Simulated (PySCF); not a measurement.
**Yb(CH3)3 relaxed at several levels**

Computed with PySCF 2.14.0, def2-SVP on the ligands, density fitting, scalar-relativistic core potentials, no spin-orbit coupling, vacuum. Each row is relaxed at its own level from the same template. Distances are means of the shortest metal–ligand contacts, charges and spins Mulliken's; removal energies are rigid, with the ligand's formal charge and no counterpoise, so too large; for an anion taken off a cation in vacuum most of it is the attraction of opposite charges, and multiply charged cations can part far more cheaply with an electron moved from ligand to metal. lcecp potentials hold a fixed number of 4f electrons in the core, out of states, spins and gaps.

```tsv
level	basis on the metal	point group	M–CH3 (Å)	charge on M (e)	dipole (D)	removal of one CH3 (eV)	unstable modes (below −25 cm⁻¹)
BP86	lcecp-1-SVP with ECP59	C3	2.329	0.85	3.78	9.56	not given
r2SCAN	lcecp-1-SVP with ECP59	C3	2.321	1.04	4.15	9.66	not given
```

What does the calculation give for PBE0, lcecp-1-SVP with ECP59?

point group: C3, M–CH3 (Å): 2.325, charge on M (e): 1.08, dipole (D): 3.68, removal of one CH3 (eV): 9.70, unstable modes (below −25 cm⁻¹): not given.
```xyz
13

Yb    0.0000    0.0000    0.7214
C     2.2149   -0.0036    0.0134
H     2.3540    0.7046   -0.8268
H     2.9551    0.2956    0.7820
H     2.5372   -0.9955   -0.3576
C    -1.1043    1.9200    0.0134
H    -1.7872    1.6863   -0.8268
H    -1.7335    2.4114    0.7820
H    -0.4065    2.6951   -0.3576
C    -1.1106   -1.9164    0.0134
H    -0.5668   -2.3909   -0.8268
H    -1.2216   -2.7070    0.7820
H    -2.1307   -1.6995   -0.3576
```

Moved off a saddle point of the template and relaxed again: BP86, PBE0, r2SCAN. One start shape was tried for each, so a minimum needn't be the lowest isomer.

Timing: 9 timed runs behind this (inputs of 13 atoms) needed 2.3 s to 4.6 min of wall time each (median 61 s), on 2 threads of various Arm Neoverse and Intel Xeon processors. The hosts were shared, so the times are rough.
